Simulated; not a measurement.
W LXXIII, configuration [He].

All-electron calculation, scalar-relativistic Kohn-Sham, PBE, spin-polarised, spherical densities, finite nucleus; Fermi nuclear charge, rms radius 5.3658 fm. Program: a radial shooting solver on a logarithmic mesh with Libxc functionals.

Energy parts (eV):
| part | energy |
|---|---|
| total | -160331.90 |
| kinetic | 190068.87 |
| electron-nucleus | -351825.89 |
| Hartree | 2832.43 |
| exchange-correlation | -1407.31 |

Orbitals (lengths in bohr, moments of r in powers of bohr; <r^-3> diverges for s and p1/2):
| orbital | occ. | eigenvalue (eV) | <r^4> | <r^-3> |
|---|---|---|---|---|
| 1s | 2 | -78940.11 | 5.658e-07 | - |

The highest occupied level is 1s at -78940 eV. For comparison, the ionisation energy in NIST's Atomic Spectra Database is 79181.9 eV (theoretical). In exact Kohn-Sham theory the highest level is minus the ionisation energy, but local and semilocal functionals leave it too shallow, through self-interaction and a potential that decays too fast; potentials with the right tail come closer. Summed over all electrons, <r^2> = 0.0009157 bohr^2, which gives a Langevin (diamagnetic) susceptibility term of -0.000725 x 10^-6 cm^3/mol.

Timing: the calculation behind this took 0.03 s of wall time on one thread (processor not recorded).
